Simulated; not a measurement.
Values are calculated unless marked as measured or tabulated.
All-electron atom: Db4+ in [Hg] 5f14 6p5 6d1 7s1 (not the ground configuration).

Code: a radial shooting solver on a logarithmic mesh with Libxc functionals. Model: scalar-relativistic Kohn-Sham, PBE, spin-polarised, spherical densities, finite nucleus; open shells are filled with parallel spins first (spin-orbit coupling, left out, can overturn this in heavy ions); Fermi nuclear charge, rms radius 5.96 fm (estimated from 0.836 A^(1/3) + 0.57 fm).

Energy parts (hartree):
part                        energy
total                  -39443.8721
kinetic                 49645.5957
electron-nucleus      -102668.8195
Hartree                 14181.2168
exchange-correlation     -601.8651

Orbitals (lengths in bohr, moments of r in powers of bohr):
| orbital | occ. | eigenvalue (hartree) | <r^2> |
|---|---|---|---|
| 1s up | 1 | -5941.434 | 0.0001756 |
| 1s down | 1 | -5941.431 | 0.0001756 |
| 2s up | 1 | -1173.951 | 0.002575 |
| 2s down | 1 | -1173.948 | 0.002575 |
| 2p up | 3 | -920.5161 | 0.002515 |
| 2p down | 3 | -920.5130 | 0.002515 |
| 3s up | 1 | -309.7874 | 0.01660 |
| 3s down | 1 | -309.7857 | 0.01660 |
| 3p up | 3 | -241.4202 | 0.01901 |
| 3p down | 3 | -241.4184 | 0.01901 |
| 3d up | 5 | -193.9929 | 0.01607 |
| 3d down | 5 | -193.9907 | 0.01607 |
| 4s up | 1 | -86.14902 | 0.07467 |
| 4s down | 1 | -86.14569 | 0.07467 |
| 4p up | 3 | -63.95321 | 0.09123 |
| 4p down | 3 | -63.94978 | 0.09123 |
| 4d up | 5 | -45.87575 | 0.09841 |
| 4d down | 5 | -45.87196 | 0.09840 |
| 4f up | 7 | -28.19814 | 0.09104 |
| 4f down | 7 | -28.19462 | 0.09103 |
| 5s up | 1 | -21.90291 | 0.2971 |
| 5s down | 1 | -21.89594 | 0.2971 |
| 5p up | 3 | -14.67507 | 0.3900 |
| 5p down | 3 | -14.66897 | 0.3899 |
| 5d up | 5 | -8.32654 | 0.5164 |
| 5d down | 5 | -8.31844 | 0.5154 |
| 5f up | 7 | -2.52342 | 0.9329 |
| 5f down | 7 | -2.50082 | 0.9167 |
| 6s up | 1 | -4.73766 | 1.355 |
| 6s down | 1 | -4.69539 | 1.343 |
| 6p up | 3 | -2.97175 | 2.100 |
| 6p down | 2 | -2.90810 | 2.077 |
| 6d up | 1 | -1.54151 | 4.045 |
| 6d down | 0 | -1.46184 | 4.038 |
| 7s up | 1 | -1.49118 | 6.617 |
| 7s down | 0 | -1.41473 | 6.633 |

The highest occupied level is 7s up at -40.577 eV. Summed over all electrons, <r^2> = 48.14 bohr^2, which gives a Langevin (diamagnetic) susceptibility term of -38.1 x 10^-6 cm^3/mol.

Time and hardware: the run behind this took 0.31 s on one thread (processor not recorded).
